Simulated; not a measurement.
Program: an electronic-structure code.

Input file:

```yaml
crystal:
  periodic: [false, false, false]
  atoms:
    - { symbol: B, position_ang: [0.100316, -0.258468, 0.084998] }
    - { symbol: H, position_ang: [0.450003, 0.627872, 0.834908] }
    - { symbol: Cl, position_ang: [1.399283, -0.723187, -1.134095] }
    - { symbol: Cl, position_ang: [-1.548195, 0.051645, -0.677076] }
    - { symbol: "N", position_ang: [-0.136199, -1.587585, 0.974911] }
    - { symbol: H, position_ang: [-0.362484, -2.336946, 0.313305] }
    - { symbol: C, position_ang: [0.982213, -1.977697, 1.844446] }
    - { symbol: H, position_ang: [1.869626, -2.111542, 1.213584] }
    - { symbol: H, position_ang: [1.175403, -1.164549, 2.554941] }
    - { symbol: H, position_ang: [0.757304, -2.905387, 2.387859] }
    - { symbol: H, position_ang: [-0.99097, -1.421358, 1.51292] }
basis:
  gaussian: { orbitals: def2-SVP }
hamiltonian:
  xc: pbe0
  dispersion: d4
neb:
  order_check: false
  images: 1
  f_tol: 0.03
  max_iterations: 8
  climbing: false
  final_atoms:
    - { symbol: B, position_ang: [0.100316, -0.258468, 0.084998] }
    - { symbol: H, position_ang: [0.450003, 0.627872, 0.834908] }
    - { symbol: Cl, position_ang: [1.399283, -0.723187, -1.134095] }
    - { symbol: Cl, position_ang: [-1.548195, 0.051645, -0.677076] }
    - { symbol: "N", position_ang: [-0.136199, -1.587585, 0.974911] }
    - { symbol: H, position_ang: [-0.362484, -2.336946, 0.313305] }
    - { symbol: C, position_ang: [0.982213, -1.977697, 1.844446] }
    - { symbol: H, position_ang: [1.869626, -2.111542, 1.213584] }
    - { symbol: H, position_ang: [1.175403, -1.164549, 2.554941] }
    - { symbol: H, position_ang: [0.757304, -2.905387, 2.387859] }
    - { symbol: H, position_ang: [-0.99097, -1.421358, 1.51292] }
  initial_path: idpp
```

Command:

```bash
$ dft run input.yaml --threads 4 --pin off --max-ram 5120MiB --backend cpu --events-out ev --progress --plain --runs-dir out
```

Problem. What happens when this is run?

Solution. The input was rejected before any iteration.

```
Error: invalid value for `neb.final_atoms`: is identical to crystal.atoms — the two endpoints must differ for a path to exist
```

Cost: the PBE0-D4/def2-SVP path search behind this (11 atoms in its input) lasted 0.04 s of wall time on 4 threads of Arm Neoverse V2. The host was shared, so the time is rough. The program was a development build.
